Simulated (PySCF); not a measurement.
# A survey of ²⁹Si NMR shifts

Calculated, not measured (PySCF 2.14): geometry from GFN2-xTB, shielding tensors at PBE0/pcSseg-1 (GIAO). Non-relativistic Hamiltonian, averaged over atoms made equivalent by symmetry, fast rotation or ring inversion, single conformer, in vacuum.

Shieldings were converted by a linear fit to measured shifts: ²⁹Si: δ = 279.94 − 0.822σ (rms 8.9 ppm, 72 shifts, 25.8 ppm with the 6 outliers that the fit left out vs TMS, solution or neat liquid). Occasional misses reach two or three times the rms, and more in compound classes unlike the fitted ones.

**Question.** Give the ²⁹Si shifts of `C[Si@]([SiH3])(C#N)OC=O`, `CC1=N[Si@@H](O[SiH3])C1=O`, `N[SiH2]Nc1ccccc1`, `C=C[SiH2][Si@H](Cl)N([SiH3])[SiH3]`, `[SiH3]O[SiH2][SiH2]S`.

**Answer.** 
```json
{"compound": "[CH3:1][Si@:2]([SiH3:3])([C:4]#[N:5])[O:6][CH:7]=[O:8]", "environment": "Si2: silicon bonded to 2 C, O, Si", "δ (ppm)": "-15.9"}
{"compound": "[CH3:1][Si@:2]([SiH3:3])([C:4]#[N:5])[O:6][CH:7]=[O:8]", "environment": "Si3: silicon bonded to Si, 3 H", "δ (ppm)": "-99.9"}
{"compound": "[CH3:1][C:2]1=[N:3][Si@@H:4]([O:5][SiH3:6])[C:7]1=[O:8]", "environment": "Si4: silicon bonded to C, N, O, H, in a 4-membered ring", "δ (ppm)": "-10.2"}
{"compound": "[CH3:1][C:2]1=[N:3][Si@@H:4]([O:5][SiH3:6])[C:7]1=[O:8]", "environment": "Si6: silicon bonded to O, 3 H", "δ (ppm)": "-37.9"}
{"compound": "N[SiH2]Nc1ccccc1", "environment": "silicon bonded to 2 N, 2 H", "δ (ppm)": "-39.1"}
{"compound": "[CH2:1]=[CH:2][SiH2:3][Si@H:4]([Cl:5])[N:6]([SiH3:7])[SiH3:8]", "environment": "Si4: silicon bonded to Cl, N, Si, H", "δ (ppm)": "-3.5"}
{"compound": "[CH2:1]=[CH:2][SiH2:3][Si@H:4]([Cl:5])[N:6]([SiH3:7])[SiH3:8]", "environment": "Si7/8: silicon bonded to N, 3 H (×2)", "δ (ppm)": "-51.1"}
{"compound": "[CH2:1]=[CH:2][SiH2:3][Si@H:4]([Cl:5])[N:6]([SiH3:7])[SiH3:8]", "environment": "Si3: silicon bonded to C, Si, 2 H", "δ (ppm)": "-66.4"}
{"compound": "[SiH3:1][O:2][SiH2:3][SiH2:4][SH:5]", "environment": "Si3: silicon bonded to O, Si, 2 H", "δ (ppm)": "-35.0"}
{"compound": "[SiH3:1][O:2][SiH2:3][SiH2:4][SH:5]", "environment": "Si1: silicon bonded to O, 3 H", "δ (ppm)": "-40.1"}
{"compound": "[SiH3:1][O:2][SiH2:3][SiH2:4][SH:5]", "environment": "Si4: silicon bonded to S, Si, 2 H", "δ (ppm)": "-63.9"}
```

Timing: 5 timed runs behind this (PBE0/pcSseg-1 NMR shielding; inputs of 13 to 20 atoms) took 41 to 76 s of wall time each (median 71 s), on one thread of Arm Neoverse N1 or Arm Neoverse V2. The hosts were shared with other jobs.
